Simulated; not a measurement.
Relaxation of GaBr2 (intended: SMILES [Br][Ga][Br]; every atom displaced at random, sigma 0.20 A). Method: PBE0/def2-TZVP, unrestricted.

Input:
```yaml
crystal:
  periodic: [false, false, false]
  atoms:
    - { symbol: Ga, position_ang: [0.9367, 0.4039, 0.0684] }
    - { symbol: Br, position_ang: [-0.9179, 1.3104, -1.4547] }
    - { symbol: Br, position_ang: [-0.0189, -1.7142, 1.3863] }
basis:
  gaussian: { orbitals: def2-TZVP }
hamiltonian:
  xc: pbe0
magnetization:
  spin_polarized: true
  initial_magnetization: 1
relax:
  f_tol: 0.004
  max_steps: 150
  escape_saddle: false
```

Output:

```
[...]
integrals: 0.10 GiB planned
1018 factors; integrals over basis functions are off by at most 2.8e-4 eV
mean field: 1.93 GiB planned
mean field evaluation 1: about -192447.5444 eV, gradient 1.8e1 eV
mean field evaluation 2: about -192443.8671 eV, gradient 3.4e1 eV
mean field evaluation 4: about -192449.2660 eV, gradient 1.5e0 eV
mean field evaluation 8: about -192449.3010 eV, gradient 9.5e-2 eV
mean field evaluation 16: about -192449.3011 eV, gradient 3.6e-4 eV
mean field -192449.30111355 eV, -7072.3813691016 hartree, gradient 2.0e-5 eV, S^2 0.759428; 2 other end points of the search recorded, 0 dependent functions left out
the calculation of the forces begins
reference -192449.30113866 eV, -7072.3813700242 hartree; 51, 50 occupied and 93, 94 virtual orbitals, 1018 factors
relax step   1: F+E_penalty+E_count = -192449.30111355 eV  Δ(F+E_penalty+E_count) = +0.000e0 eV  max|allowed force component| = 2.028e0 eV/Å  Δτ_max = 0.0000 Å  (48 SCF iters, accepted)
these checks for a lower state are left out or cut short: starts, cluster_reference, orbital_swaps, neighbouring_geometries, increment
integrals: 0.11 GiB planned
1018 factors; integrals over basis functions are off by at most 4.0e-4 eV
mean field: 1.94 GiB planned
mean field evaluation 32: about -192449.9448 eV, gradient 1.1e-2 eV
mean field -192449.94476595 eV, -7072.4050228908 hartree, gradient 4.6e-5 eV, S^2 0.754913; 0 other end points of the search recorded, 0 dependent functions left out
the calculation of the forces begins
reference -192449.94479065 eV, -7072.4050237987 hartree; 51, 50 occupied and 93, 94 virtual orbitals, 1018 factors
relax step   2: F+E_penalty+E_count = -192449.94476595 eV  Δ(F+E_penalty+E_count) = -6.437e-1 eV  max|allowed force component| = 8.028e-1 eV/Å  Δτ_max = 0.1966 Å  (35 SCF iters, accepted)
these checks for a lower state are left out or cut short: starts, cluster_reference, orbital_swaps, neighbouring_geometries, increment
integrals: 0.11 GiB planned
1022 factors; integrals over basis functions are off by at most 4.1e-4 eV
mean field: 1.92 GiB planned
mean field -192449.85678651 eV, -7072.4017897061 hartree, gradient 1.8e-5 eV, S^2 0.753211; 0 other end points of the search recorded, 0 dependent functions left out
the calculation of the forces begins
reference -192449.85681044 eV, -7072.4017905856 hartree; 51, 50 occupied and 93, 94 virtual orbitals, 1022 factors
relax step   3: F+E_penalty+E_count = -192449.85678651 eV  Δ(F+E_penalty+E_count) = +8.798e-2 eV  max|allowed force component| = 1.864e0 eV/Å  Δτ_max = 0.1688 Å  (36 SCF iters, rejected (line search))
these checks for a lower state are left out or cut short: starts, cluster_reference, orbital_swaps, neighbouring_geometries, increment
integrals: 0.11 GiB planned
1018 factors; integrals over basis functions are off by at most 6.0e-4 eV
mean field: 1.94 GiB planned
mean field -192450.01928151 eV, -7072.4077612872 hartree, gradient 1.8e-5 eV, S^2 0.754073; 0 other end points of the search recorded, 0 dependent functions left out
the calculation of the forces begins
reference -192450.01930604 eV, -7072.4077621888 hartree; 51, 50 occupied and 93, 94 virtual orbitals, 1018 factors
relax step   4: F+E_penalty+E_count = -192450.01928151 eV  Δ(F+E_penalty+E_count) = -7.452e-2 eV  max|allowed force component| = 5.982e-2 eV/Å  Δτ_max = 0.0735 Å  (36 SCF iters, accepted)
these checks for a lower state are left out or cut short: starts, cluster_reference, orbital_swaps, neighbouring_geometries, increment
integrals: 0.11 GiB planned
1018 factors; integrals over basis functions are off by at most 6.0e-4 eV
mean field: 1.92 GiB planned
mean field -192450.02021778 eV, -7072.4077956946 hartree, gradient 2.1e-5 eV, S^2 0.753990; 0 other end points of the search recorded, 0 dependent functions left out
the calculation of the forces begins
reference -192450.02024224 eV, -7072.4077965935 hartree; 51, 50 occupied and 93, 94 virtual orbitals, 1018 factors
relax step   5: F+E_penalty+E_count = -192450.02021778 eV  Δ(F+E_penalty+E_count) = -9.363e-4 eV  max|allowed force component| = 5.552e-3 eV/Å  Δτ_max = 0.0146 Å  (37 SCF iters, accepted)
these checks for a lower state are left out or cut short: starts, cluster_reference, orbital_swaps, neighbouring_geometries, increment
integrals: 0.11 GiB planned
1018 factors; integrals over basis functions are off by at most 5.9e-4 eV
mean field: 1.91 GiB planned
mean field evaluation 64: about -192450.0203 eV, gradient 1.9e-5 eV
mean field -192450.02025276 eV, -7072.4077969801 hartree, gradient 1.9e-5 eV, S^2 0.753981; 0 other end points of the search recorded, 0 dependent functions left out
the calculation of the forces begins
reference -192450.02027721 eV, -7072.4077978784 hartree; 51, 50 occupied and 93, 94 virtual orbitals, 1018 factors
relax step   6: F+E_penalty+E_count = -192450.02025276 eV  Δ(F+E_penalty+E_count) = -3.498e-5 eV  max|allowed force component| = 4.152e-4 eV/Å  Δτ_max = 0.0039 Å  (28 SCF iters, accepted)
integrals: 0.11 GiB planned
1018 factors; integrals over basis functions are off by at most 5.9e-4 eV
mean field: 1.91 GiB planned
mean field -192450.02025276 eV, -7072.4077969801 hartree, gradient 1.9e-5 eV, S^2 0.753981; 1 other end points of the search recorded, 0 dependent functions left out
the calculation of the forces begins
reference -192450.02027721 eV, -7072.4077978784 hartree; 51, 50 occupied and 93, 94 virtual orbitals, 1018 factors
Total energy: -192450.02027721 eV, -7072.4077978784 hartree
Atom 0 at     0.710974     0.283046     0.071059 Å, force    -0.000415    -0.000152    -0.000053 eV/Å
Atom 1 at    -0.789148     1.285388    -1.379804 Å, force     0.000270    -0.000114     0.000207 eV/Å
Atom 2 at     0.078074    -1.568333     1.308745 Å, force     0.000145     0.000265    -0.000155 eV/Å
Dipole moment:     0.296280     0.117928     0.029614 e Å
```

Vibrations at the relaxed geometry, end of the output:

```
these checks for a lower state are left out or cut short: stability, starts, cluster_reference, orbital_swaps, neighbouring_geometries, increment
integrals: 0.11 GiB planned
1023 factors; integrals over basis functions are off by at most 2.2e-4 eV
mean field: 1.92 GiB planned
mean field -192450.02024347 eV, -7072.4077966384 hartree, gradient 2.3e-6 eV, S^2 0.753987; 0 other end points of the search recorded, 0 dependent functions left out
the calculation of the forces begins
reference -192450.02026791 eV, -7072.4077975367 hartree; 51, 50 occupied and 93, 94 virtual orbitals, 1023 factors
Total energy: -192450.02027675 eV, -7072.4077978618 hartree
Atom 0 at     0.710974     0.283046     0.071059 Å, force    -0.000390    -0.000155    -0.000039 eV/Å
Atom 1 at    -0.789148     1.285388    -1.379804 Å, force     0.000251    -0.000107     0.000193 eV/Å
Atom 2 at     0.078074    -1.568333     1.308745 Å, force     0.000139     0.000262    -0.000154 eV/Å
Dipole moment:     0.296278     0.117932     0.029610 e Å
Vibrations: 76.97 250.08 313.44 cm⁻¹, zero-point energy 0.039705 eV
```

Outcome: the intended bonds are there; minimum. <S²> = 0.75. Bonds are judged by distance (1.2 times the sum of covalent radii, 1.32 for bridging hydrogen, 1.5 where pieces are held stiffly; atoms across a flat four-ring of two O, N, S or halogen bridges, and doubly bridged s-block atoms, are not joined).
